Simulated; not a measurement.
Reading a saddle point

A first-order saddle point of BNH3BrF2, singlet, PBE0-D4/def2-TZVP, with one imaginary mode of 639i cm⁻¹:

B1  (-0.666, 0.318, -0.470)
Br2  (1.917, -0.463, -1.363)
F3  (-1.446, -0.530, -1.089)
F4  (-0.679, 1.599, -0.734)
H5  (1.033, -0.402, 0.183)
N6  (0.018, -0.138, 0.786)
H7  (-0.369, -0.972, 1.213)
H8  (0.192, 0.588, 1.473)
(Å)

Program: an electronic-structure code. Basis: def2-TZVPP and def2-QZVPP. Cores are frozen in the correlated methods. Filled d shells of the heavier atoms are correlated. The def2 sets are not built for correlating such inner shells, so the correlated values are less sure here. Extrapolation: Hartree–Fock as exp(−7.88 √X), correlation as X^−2.97.

Q: Which contacts change along the imaginary mode, and what lies on either side? (Judge from chemistry; the calculation decides.)

A: By the calculation: The step is BBrF₂ ([F][B]([F])[Br]) + NH₃ → BNH₂F₂ ([NH2][B]([F])[F]) + HBr, with the molecules in contact on both sides. Shortening one way: B1–N6, Br2–H5; lengthening the same way: B1–Br2, H5–N6.
```csv
pair,one side (Å),saddle (Å),other side (Å)
B1–N6,1.64,1.50,1.41
Br2–H5,3.00,1.78,1.44
B1–Br2,2.03,2.84,4.10
H5–N6,1.02,1.21,2.07
```

Q: Which side is lower, and how far does the saddle lie above each? (To be estimated.)

A: Computed: The side with B1–Br2, H5–N6 short is lower by 0.499 eV; the saddle lies 1.112 eV above it and 0.613 eV above the other (CCSD(T) at an estimated basis limit (MP2 extrapolated from triple and quadruple zeta, plus CCSD(T) − MP2 in triple zeta); electronic energies).

No T1 diagnostic of these runs exceeds 0.011.

The step is the kind of exchange with an N–H group that builds nitride films in atomic layer and chemical vapour deposition.

Labels in which every atom is bracketed show which atoms are joined, not bond orders.

For scale, one of the runs: CCSD(T)/def2-TZVPP, 214 basis functions, launched by `dft run in.yaml --threads 8 --pin off --events-out ev --progress --plain --max-ram 19148MiB`. Time: 54 s of wall clock on 8 CPU threads of an Intel Xeon Platinum 8488C; the host was shared. Peak host memory: 3.6 GiB.
